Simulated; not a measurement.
Reactions of `FC(F)(Br)C(F)(Cl)Br`.

Computed with an electronic-structure code on PBE0-D4/def2-TZVP structures; ΔE is electronic, products minus reactants. CCSD(T)/CBS is the MP2 limit (def2-TZVPP, def2-QZVPP) plus CCSD(T) − MP2 in def2-TZVPP, frozen cores. This one scheme is used for every species, atoms too. For atomizations the MP2-based limit and the directly extrapolated one differ by several kJ/mol either way, and by 10 to 25 for some Ge, Se and Sn compounds, so smaller differences from it don't rank the levels. Open shells (•) are unrestricted, without spin–orbit coupling. Spin–orbit coupling would lower the free atoms: a little for C, Cl, F; clearly for Br. def2 core potentials past Kr. For Br, I outer-core shells are correlated without core-valence functions, so the limit isn't a true one: a few kJ/mol of doubt a bond, and 10 to 20 or more in all where bonds break to atoms. Scalar relativity is left out up to krypton. Each species was taken in one conformer, which may not be the lowest.

| reaction | HF/CBS(def2) (kcal/mol) | CCSD(T)/CBS(def2) (kcal/mol) |
| --- | --- | --- |
| `FC(F)(Br)C(F)(Cl)Br` + HCl → `FC(Cl)(Cl)Br` + `FC(F)Br` | 5.9 | 9.4 |
| `FC(F)(Br)C(F)(Cl)Br` + H–F → `FC(F)(Br)C(F)(F)Br` + HCl | -11.0 | -2.2 |
| `FC(F)(Br)C(F)(Cl)Br` + H₂ → `FC(Cl)C(F)(F)Br` + HBr | -34.3 | -23.1 |
| `FC(F)(Br)C(F)(Cl)Br` → `FC(Cl)(Br)Br` + `F[C]F` | 49.0 | 59.8 |
| `FC(F)(Br)C(F)(Cl)Br` + H₂ → `FC(Cl)Br` + `FC(F)Br` | -28.2 | -15.7 |
| `FC(F)(Br)C(F)(Cl)Br` + H–F → `FC(F)(F)Br` + `FC(Cl)Br` | -12.4 | 0.7 |
| `FC(F)(Br)C(F)(Cl)Br` + HI → `FC(F)(Br)I` + `FC(Cl)Br` | 5.3 | 6.0 |
| `FC(F)(Br)C(F)(Cl)Br` → 2 Br• + 2 C• + Cl• + 3 F• | 391.3 | 646.0 |

Largest T1 diagnostic: 0.017, for `F[C]F`.

Wall-clock times of runs on species here (2 to 8 atoms): PBE0-D4/def2-TZVPP single point (15 runs), 0.05 to 8 s each on 2 to 4 threads, plus one NVIDIA H100 GPU for 2 of the runs; PBE0-D4/def2-TZVP vibrational analysis (15 runs), 0.15 to 84 s each on 2 to 4 threads, plus one NVIDIA H100 GPU for 3 of the runs. They ran on various AMD EPYC and Arm Neoverse processors (where recorded). Some hosts and some GPUs were shared, and the program was a development build.
